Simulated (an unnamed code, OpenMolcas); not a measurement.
**A small benchmark: dipole moment**

6 molecules; the dipole moment in D, computed less measured. Shapes, held fixed at every level: PBE0-D4/def2-TZVP. No vibrational averaging. Dipoles are compared by magnitude; molecules under 1 D, whose direction can flip, are left out. Programs: unnamed code, OpenMolcas 26.06. A level may come from different programs for different species; with the same settings they agree closely. Measured values: NIST CCCBDB.

Levels: A = HF/STO-3G; B = SVWN5/def2-SVPD; C = revPBE/def2-SVPD; D = PBE0/def2-SVPD; E = wB97M-V/def2-TZVPP.

```tsv
molecule	measured	A	B	C	D	E
CH3I (methyl iodide)	1.62	+0.20	+0.04	0.00	+0.07	+0.05
C2H3Cl (SMILES C=CCl)	1.45	+0.61	-0.08	-0.07	+0.02	-0.07
C2H3N (isocyanomethane)	3.85	-0.98	+0.27	+0.12	+0.07	-0.04
C2HF3 (trifluoroethylene)	1.40	-0.57	-0.19	-0.26	-0.12	-0.18
C2H4O (acetaldehyde)	2.69	-0.90	+0.19	+0.06	+0.22	+0.11
C3H5N (propanenitrile)	4.02	-0.87	+0.14	-0.01	+0.10	+0.08
```

Sum up the errors.


```json
{"level": "HF/STO-3G", "kind": "Hartree–Fock", "mean error": "-0.418", "mean absolute error": "0.688", "worst case": "C2H3N"}
{"level": "SVWN5/def2-SVPD", "kind": "LDA", "mean error": "+0.062", "mean absolute error": "0.152", "worst case": "C2H3N"}
{"level": "revPBE/def2-SVPD", "kind": "GGA", "mean error": "-0.027", "mean absolute error": "0.087", "worst case": "C2HF3"}
{"level": "PBE0/def2-SVPD", "kind": "global hybrid", "mean error": "+0.060", "mean absolute error": "0.100", "worst case": "C2H4O"}
{"level": "wB97M-V/def2-TZVPP", "kind": "range-separated hybrid", "mean error": "-0.008", "mean absolute error": "0.088", "worst case": "C2HF3"}
```

On this set revPBE/def2-SVPD has the smallest mean absolute error and HF/STO-3G the largest. HF/STO-3G is too low in 4 of 6; SVWN5/def2-SVPD is too high in 4 of 6; PBE0/def2-SVPD is too high in 5 of 6. The tabulated value of C2HF3 is in doubt (older tables, estimates, or at odds with other calculations) and kept here. Over the 5 molecules whose values aren't doubted the mean absolute errors are A 0.712; B 0.144; C 0.052; D 0.096; E 0.070. The smallest two are near a tie. For atoms past krypton def2 sets carry core potentials with scalar relativity. All-electron rows are non-relativistic unless named. The set is small.

Timing: runs on various Arm Neoverse and Intel Xeon processors (where recorded). Of these: wB97M-V/def2-TZVPP single point in the unnamed code (6 runs, 5 to 9 atoms), 1.7 to 5.5 s each on 2 to 4 threads; PBE0-D4/def2-TZVP vibrational analysis in the unnamed code (6 runs, 5 to 9 atoms), 14 to 55 s each on 2 to 4 threads. Some hosts were shared with other jobs. The unnamed code was a development build.
